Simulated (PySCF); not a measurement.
PySCF input file for AlBrClH2N, SMILES [NH2][Al]([Cl])[Br], PBE0/def2-TZVP. Geometry: TPSSh-D3(BJ)/def2-SVP. Other conformers were not sampled.

```python
import numpy as np
from pyscf import gto, scf, dft, lo
from pyscf.data import radii
from pyscf.prop.polarizability import rks as pol

mol = gto.M(
    atom='''
    Al   -0.41276441   -0.61162279    0.00000000
    Cl    1.01431014   -2.15169387    0.00000000
    Br    0.23940189    1.54025841    0.00000000
    N    -2.12551478   -1.01267060    0.00000000
    H    -2.88026389   -0.33121676    0.00000000
    H    -2.49753392   -1.95924114    0.00000000
    ''',
    basis='def2-TZVP',
    charge=0,
    spin=0,
    symmetry=True,
    max_memory=1600,
    verbose=4,
)
mf = dft.RKS(mol, xc='pbe0').density_fit(auxbasis='def2-universal-jkfit')
mf.grids.level = 3
mf.conv_tol = 1e-10
mf.max_cycle = 100
mf.kernel()
mf.analyze()

# [left out here: the lines that compute and print the populations, bond orders and multipoles]
```

Program output:

```
PySCF version 2.14.0

[INPUT] verbose = 4
[INPUT] num. atoms = 6
[INPUT] num. electrons = 74
[INPUT] charge = 0
[INPUT] spin (= nelec alpha-beta = 2S) = 0
[INPUT] symmetry True subgroup None
[INPUT] Mole.unit = angstrom
[INPUT] Symbol           X                Y                Z      unit          X                Y                Z       unit  Magmom
[INPUT]  1 Al    -0.412764410000  -0.611622790000   0.000000000000 AA   -0.780011688868  -1.155799564642   0.000000000000 Bohr   0.0
[INPUT]  2 Cl     1.014310140000  -2.151693870000   0.000000000000 AA    1.916768369969  -4.066112118206   0.000000000000 Bohr   0.0
[INPUT]  3 Br     0.239401890000   1.540258410000   0.000000000000 AA    0.452404005803   2.910666555958   0.000000000000 Bohr   0.0
[INPUT]  4 N     -2.125514780000  -1.012670600000   0.000000000000 AA   -4.016640807915  -1.913670088399   0.000000000000 Bohr   0.0
[INPUT]  5 H     -2.880263890000  -0.331216760000   0.000000000000 AA   -5.442909918574  -0.625908964266   0.000000000000 Bohr   0.0
[INPUT]  6 H     -2.497533920000  -1.959241140000   0.000000000000 AA   -4.719655095611  -3.702429166581   0.000000000000 Bohr   0.0

nuclear repulsion = 356.782731121932
point group symmetry = Cs
symmetry origin: [-1.78757885e-09  4.85199961e-09  0.00000000e+00]
symmetry axis x: [ 1.00000000e+00 -3.26446889e-09  0.00000000e+00]
symmetry axis y: [3.26446889e-09 1.00000000e+00 0.00000000e+00]
symmetry axis z: [0. 0. 1.]
num. orbitals of irrep A' = 113
num. orbitals of irrep A" = 52
number of shells = 61
number of NR pGTOs = 291
number of NR cGTOs = 165
basis = def2-TZVP
ecp = {}


[settings echo left out]
init E= -3331.45930572023
HOMO (A") = -0.328789567682627  LUMO (A') = -0.0752659540765599  gap/eV = 6.89873
cycle= 1 E= -3332.2845676681  delta_E= -0.825  |g|= 0.557  |ddm|= 2.15
HOMO (A") = -0.212013782457031  LUMO (A') = -0.0236712453263976  gap/eV = 5.12506
cycle= 2 E= -3332.22858895662  delta_E= 0.056  |g|= 0.735  |ddm|= 0.789
HOMO (A") = -0.306007915484972  LUMO (A') = -0.0286043302055745  gap/eV = 7.54854
cycle= 3 E= -3332.34386715739  delta_E= -0.115  |g|= 0.104  |ddm|= 0.468
HOMO (A") = -0.290949571350767  LUMO (A') = -0.0286273118905527  gap/eV = 7.13815
cycle= 4 E= -3332.34606353768  delta_E= -0.0022  |g|= 0.0271  |ddm|= 0.082
HOMO (A") = -0.29362753091605  LUMO (A') = -0.0294040097588848  gap/eV = 7.18989
cycle= 5 E= -3332.34619790669  delta_E= -0.000134  |g|= 0.00718  |ddm|= 0.024
HOMO (A") = -0.292813055822299  LUMO (A') = -0.0286827323884644  gap/eV = 7.18735
cycle= 6 E= -3332.3462099626  delta_E= -1.21e-05  |g|= 0.00193  |ddm|= 0.00745
HOMO (A") = -0.293046862061852  LUMO (A') = -0.028826053546446  gap/eV = 7.18981
cycle= 7 E= -3332.34621096253  delta_E= -1e-06  |g|= 0.000391  |ddm|= 0.00172
HOMO (A") = -0.293077174692467  LUMO (A') = -0.0288165769385955  gap/eV = 7.19090
cycle= 8 E= -3332.34621100141  delta_E= -3.89e-08  |g|= 0.000116  |ddm|= 0.000466
HOMO (A") = -0.293078219412923  LUMO (A') = -0.0288134652930125  gap/eV = 7.19101
cycle= 9 E= -3332.34621100455  delta_E= -3.14e-09  |g|= 2.48e-05  |ddm|= 0.000112
HOMO (A") = -0.293077179736935  LUMO (A') = -0.0288143794388205  gap/eV = 7.19096
cycle= 10 E= -3332.34621100467  delta_E= -1.22e-10  |g|= 3.28e-06  |ddm|= 2.02e-05
HOMO (A") = -0.29307665975124  LUMO (A') = -0.0288140988477394  gap/eV = 7.19095
cycle= 11 E= -3332.34621100468  delta_E= -7.73e-12  |g|= 9.09e-07  |ddm|= 3.08e-06
HOMO (A") = -0.293076642871577  LUMO (A') = -0.0288141619901907  gap/eV = 7.19095
Extra cycle  E= -3332.34621100468  delta_E= -9.09e-13  |g|= 7.7e-07  |ddm|= 1.29e-06
converged SCF energy = -3332.34621100468
**** SCF Summaries ****
Total Energy =                       -3332.346211004683028
Nuclear Repulsion Energy =             356.782731121932159
One-electron Energy =                -5343.255608815300548
Two-electron Energy =                 1654.126666688685418
Two-electron Coulomb Energy =         1799.538974700887820
DFT Exchange-Correlation Energy =     -145.412308012202288
HOMO-LUMO gap [eV] =                     7.190948377866284
Wave-function symmetry = A'
occupancy for each irrep:     A'   A"
                              28    9
**** MO energy ****
MO #1 (A' #1), energy= -483.256939459622 occ= 2
MO #2 (A' #2), energy= -101.695643621491 occ= 2
MO #3 (A' #3), energy= -62.6575527593606 occ= 2
MO #4 (A' #4), energy= -56.4297669225723 occ= 2
MO #5 (A" #1), energy= -56.4284230025265 occ= 2
MO #6 (A' #5), energy= -56.4282161782126 occ= 2
MO #7 (A' #6), energy= -56.1968035838882 occ= 2
MO #8 (A' #7), energy= -14.3748635564656 occ= 2
MO #9 (A' #8), energy= -9.52291998111357 occ= 2
MO #10 (A' #9), energy= -8.77666710941307 occ= 2
MO #11 (A' #10), energy= -7.25365577980067 occ= 2
MO #12 (A" #2), energy= -7.25050009558062 occ= 2
MO #13 (A' #11), energy= -7.25002233535952 occ= 2
MO #14 (A' #12), energy= -6.58350157746125 occ= 2
MO #15 (A" #3), energy= -6.57898244197101 occ= 2
MO #16 (A' #13), energy= -6.57833049857816 occ= 2
[...]
MO #148 (A' #100), energy= 4.42373581849536 occ= 0
MO #149 (A" #49), energy= 4.64287343757413 occ= 0
MO #150 (A" #50), energy= 4.79906268796697 occ= 0
MO #151 (A' #101), energy= 4.80034328034817 occ= 0
MO #152 (A' #102), energy= 5.03868931918831 occ= 0
MO #153 (A' #103), energy= 5.08602797722032 occ= 0
MO #154 (A' #104), energy= 5.30462563612258 occ= 0
MO #155 (A' #105), energy= 5.66505114284204 occ= 0
MO #156 (A' #106), energy= 7.4472784959998 occ= 0
MO #157 (A' #107), energy= 7.80492059718063 occ= 0
MO #158 (A" #51), energy= 9.19394237527705 occ= 0
MO #159 (A' #108), energy= 9.48872073913752 occ= 0
MO #160 (A' #109), energy= 9.68400807813676 occ= 0
MO #161 (A" #52), energy= 10.7714404411152 occ= 0
MO #162 (A' #110), energy= 10.8158899177979 occ= 0
MO #163 (A' #111), energy= 11.0493696272998 occ= 0
MO #164 (A' #112), energy= 24.8945036369012 occ= 0
MO #165 (A' #113), energy= 31.7636792658588 occ= 0
 ** Mulliken pop on meta-lowdin orthogonal AOs  **
 ** Mulliken pop  **
pop of  0 Al 1s           1.99997
pop of  0 Al 2s           1.99941
pop of  0 Al 3s           0.68742
pop of  0 Al 4s           0.00983
pop of  0 Al 5s           0.00027
pop of  0 Al 2px          1.99987
pop of  0 Al 2py          1.99985
pop of  0 Al 2pz          1.99985
pop of  0 Al 3px          0.48594
pop of  0 Al 3py          0.44723
pop of  0 Al 3pz          0.40263
pop of  0 Al 4px          0.01025
pop of  0 Al 4py          0.01374
pop of  0 Al 4pz          0.00183
pop of  0 Al 5px          0.00085
pop of  0 Al 5py          0.00152
pop of  0 Al 5pz          0.00038
pop of  0 Al 6px          0.00050
pop of  0 Al 6py          0.00022
pop of  0 Al 6pz          0.00005
pop of  0 Al 3dxy         0.00690
pop of  0 Al 3dyz         0.01007
pop of  0 Al 3dz^2        0.00340
pop of  0 Al 3dxz         0.01954
pop of  0 Al 3dx2-y2      0.00943
pop of  0 Al 4dxy         0.00328
pop of  0 Al 4dyz         0.00030
pop of  0 Al 4dz^2        0.00040
pop of  0 Al 4dxz         0.00012
pop of  0 Al 4dx2-y2      0.00249
pop of  0 Al 4f-3         0.00151
pop of  0 Al 4f-2         0.00037
pop of  0 Al 4f-1         0.00051
pop of  0 Al 4f+0         0.00177
pop of  0 Al 4f+1         0.00073
pop of  0 Al 4f+2         0.00027
pop of  0 Al 4f+3         0.00157
pop of  1 Cl 1s           1.99999
pop of  1 Cl 2s           1.99975
pop of  1 Cl 3s           1.82826
pop of  1 Cl 4s           0.00071
pop of  1 Cl 5s           0.00017
pop of  1 Cl 2px          1.99993
pop of  1 Cl 2py          1.99993
pop of  1 Cl 2pz          1.99994
pop of  1 Cl 3px          1.80370
pop of  1 Cl 3py          1.77617
pop of  1 Cl 3pz          1.89378
pop of  1 Cl 4px          0.00098
pop of  1 Cl 4py          0.00103
pop of  1 Cl 4pz          0.00099
pop of  1 Cl 5px          0.00037
pop of  1 Cl 5py          0.00040
pop of  1 Cl 5pz          0.00017
pop of  1 Cl 6px          0.00008
pop of  1 Cl 6py          0.00008
pop of  1 Cl 6pz          0.00007
pop of  1 Cl 3dxy         0.00813
pop of  1 Cl 3dyz         0.00203
pop of  1 Cl 3dz^2        0.00241
pop of  1 Cl 3dxz         0.00179
pop of  1 Cl 3dx2-y2      0.00304
pop of  1 Cl 4dxy         0.00062
pop of  1 Cl 4dyz         0.00027
pop of  1 Cl 4dz^2        0.00016
pop of  1 Cl 4dxz         0.00021
pop of  1 Cl 4dx2-y2      0.00033
pop of  1 Cl 4f-3         0.00035
pop of  1 Cl 4f-2         0.00020
pop of  1 Cl 4f-1         0.00015
pop of  1 Cl 4f+0         0.00010
pop of  1 Cl 4f+1         0.00013
pop of  1 Cl 4f+2         0.00001
pop of  1 Cl 4f+3         0.00042
pop of  2 Br 1s           1.99997
pop of  2 Br 2s           1.99930
pop of  2 Br 3s           1.99898
pop of  2 Br 4s           1.87942
pop of  2 Br 5s           0.00103
pop of  2 Br 6s           0.00184
pop of  2 Br 2px          1.99998
pop of  2 Br 2py          1.99998
pop of  2 Br 2pz          1.99998
pop of  2 Br 3px          1.99980
pop of  2 Br 3py          1.99975
pop of  2 Br 3pz          1.99980
pop of  2 Br 4px          1.88852
pop of  2 Br 4py          1.61379
pop of  2 Br 4pz          1.88946
pop of  2 Br 5px          0.00112
pop of  2 Br 5py          0.00117
pop of  2 Br 5pz          0.00115
pop of  2 Br 6px          0.00036
pop of  2 Br 6py          0.00081
pop of  2 Br 6pz          0.00028
pop of  2 Br 3dxy         1.99993
pop of  2 Br 3dyz         1.99994
pop of  2 Br 3dz^2        1.99995
pop of  2 Br 3dxz         1.99995
pop of  2 Br 3dx2-y2      1.99993
pop of  2 Br 4dxy         0.00427
pop of  2 Br 4dyz         0.00331
pop of  2 Br 4dz^2        0.00218
pop of  2 Br 4dxz         0.00046
pop of  2 Br 4dx2-y2      0.00614
pop of  2 Br 5dxy         0.00047
pop of  2 Br 5dyz         0.00056
pop of  2 Br 5dz^2        0.00015
pop of  2 Br 5dxz         0.00009
pop of  2 Br 5dx2-y2      0.00052
pop of  2 Br 6dxy         0.00002
pop of  2 Br 6dyz         0.00001
pop of  2 Br 6dz^2        0.00002
pop of  2 Br 6dxz         0.00001
pop of  2 Br 6dx2-y2      0.00002
pop of  2 Br 4f-3         0.00049
pop of  2 Br 4f-2         0.00009
pop of  2 Br 4f-1         0.00032
pop of  2 Br 4f+0         0.00014
pop of  2 Br 4f+1         0.00004
pop of  2 Br 4f+2         0.00021
pop of  2 Br 4f+3         0.00057
pop of  3 N 1s            1.99993
pop of  3 N 2s            1.33871
pop of  3 N 3s            0.00143
pop of  3 N 4s            0.00201
pop of  3 N 5s            0.00015
pop of  3 N 2px           1.38504
pop of  3 N 2py           1.24604
pop of  3 N 2pz           1.73941
pop of  3 N 3px           0.00142
pop of  3 N 3py           0.00120
pop of  3 N 3pz           0.02445
pop of  3 N 4px           0.00125
pop of  3 N 4py           0.00064
pop of  3 N 4pz           0.00040
pop of  3 N 3dxy          0.00100
pop of  3 N 3dyz          0.00004
pop of  3 N 3dz^2         0.00264
pop of  3 N 3dxz          0.00007
pop of  3 N 3dx2-y2       0.00091
pop of  3 N 4dxy          0.00021
pop of  3 N 4dyz          0.00002
pop of  3 N 4dz^2         0.00025
pop of  3 N 4dxz          0.00007
pop of  3 N 4dx2-y2       0.00017
pop of  3 N 4f-3          0.00033
pop of  3 N 4f-2          0.00000
pop of  3 N 4f-1          0.00035
pop of  3 N 4f+0          0.00036
pop of  3 N 4f+1          0.00038
pop of  3 N 4f+2          0.00001
pop of  3 N 4f+3          0.00047
pop of  4 H 1s            0.74065
pop of  4 H 2s            0.00475
pop of  4 H 3s            0.00373
pop of  4 H 2px           0.00046
pop of  4 H 2py           0.00037
pop of  4 H 2pz           0.00149
pop of  5 H 1s            0.74096
pop of  5 H 2s            0.00477
pop of  5 H 3s            0.00372
pop of  5 H 2px           0.00023
pop of  5 H 2py           0.00059
pop of  5 H 2pz           0.00149
 [note: PySCF takes these on meta-Lowdin orbitals]
 ** Mulliken atomic charges  **
charge of    0Al =      0.87572
charge of    1Cl =     -0.32684
charge of    2Br =     -0.29628
charge of    3N =     -0.74940
charge of    4H =      0.24856
charge of    5H =      0.24824
Dipole moment(X, Y, Z, Debye): -2.27573, -0.43318,  0.00000
Mulliken charges [ 0.6175 -0.2514 -0.2375 -0.6281  0.25    0.2494] spin [0. 0. 0. 0. 0. 0.]
lowdin charges [-0.6678  0.2964  0.2867 -0.2624  0.1736  0.1735] spin [0. 0. 0. 0. 0. 0.]
meta_lowdin charges [ 0.8757 -0.3268 -0.2963 -0.7494  0.2486  0.2482] spin [0. 0. 0. 0. 0. 0.]
IAO charges [ 0.9842 -0.3572 -0.294  -0.8956  0.2817  0.2811] spin [0. 0. 0. 0. 0. 0.]
bond order Al1-Cl2: Mayer 1.186, Wiberg (Lowdin) 1.998
bond order Al1-Br3: Mayer 1.178, Wiberg (Lowdin) 1.984
bond order Al1-N4: Mayer 1.255, Wiberg (Lowdin) 1.610
bond order Al1-H5: Mayer 0.021, Wiberg (Lowdin) 0.113
bond order N4-H5: Mayer 0.909, Wiberg (Lowdin) 0.937
bond order Al1-H6: Mayer 0.020, Wiberg (Lowdin) 0.112
bond order N4-H6: Mayer 0.909, Wiberg (Lowdin) 0.937
dipole / D [-2.2757 -0.4332  0.    ] traceless quadrupole (Buckingham) / D A [[ 4.4547  4.5203  0.    ]
 [ 4.5203 -3.8875  0.    ]
 [ 0.      0.     -0.5672]]
ESP charges [ 0.7084 -0.2455 -0.2165 -0.9865  0.3637  0.3765]
Isotropic polarizability 61.143853554
Polarizability anisotropy 21.4687624653
```

The calculation finished and met its thresholds.
